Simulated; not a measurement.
Reactions of CH₈NPSSi (`C[SiH2]NPS`).

Program: an electronic-structure code. Geometries: PBE0-D4/def2-TZVP. ΔE: electronic, gas phase. CCSD(T)/CBS adds triple-zeta CCSD(T) − MP2 to the extrapolated MP2 energy (def2 sets, frozen cores). This one scheme is used for every species, atoms too. Open shells (•) are unrestricted, without spin–orbit coupling. Spin–orbit coupling would lower the free atoms: a little for C, S, Si. Bonds to Ga are less sure, by a few kJ/mol each and by 10 to 20 or more in all where they break to atoms, as the def2 sets lack core-valence functions. Scalar relativity is left out up to krypton. One conformer a species, not always the lowest. Close contacts that the SMILES don't draw, and that count in the energies: Ga···S 2.53 Å in `S[PH][GaH2]`.

Question: Order these by ΔE at CCSD(T)/CBS, lowest first. (An estimate is asked.)
A. `C[SiH2]NPS` + `CCC(=O)O` → `CCC(=O)OC` + `[SiH3]NPS`
B. `C[SiH2]NPS` + `O[SiH3]` → `O[SiH2]PS` + `C[SiH2]N`
C. `C[SiH2]NPS` + `CBO` → `OPS` + `CBN[SiH2]C`
D. `C[SiH2]NPS` + `N[SiH2][AlH2]` → `C[SiH2]N[PH][AlH2]` + `N[SiH2]S`
E. `C[SiH2]NPS` + `[GaH3]` → `S[PH][GaH2]` + `C[SiH2]N`
F. `C[SiH2]NPS` → C• + 8 H• + N• + P• + S• + Si•

Answer: D (-17.8 kcal/mol), E (-14.9 kcal/mol), B (-4.4 kcal/mol), C (+1.3 kcal/mol), A (+20.6 kcal/mol), F (+1024.1 kcal/mol).

Largest T1 diagnostic: 0.014, for `S[PH][GaH2]`.

Wall times of runs on species here: PBE0-D4/def2-TZVP vibrational analysis (15 runs), 14 s to 4.6 min each. They ran on 2 to 4 threads of various AMD EPYC, Arm Neoverse and Intel Xeon processors (where recorded), plus one NVIDIA H100 GPU for one of the runs. Some shared hosts and GPUs; development build.
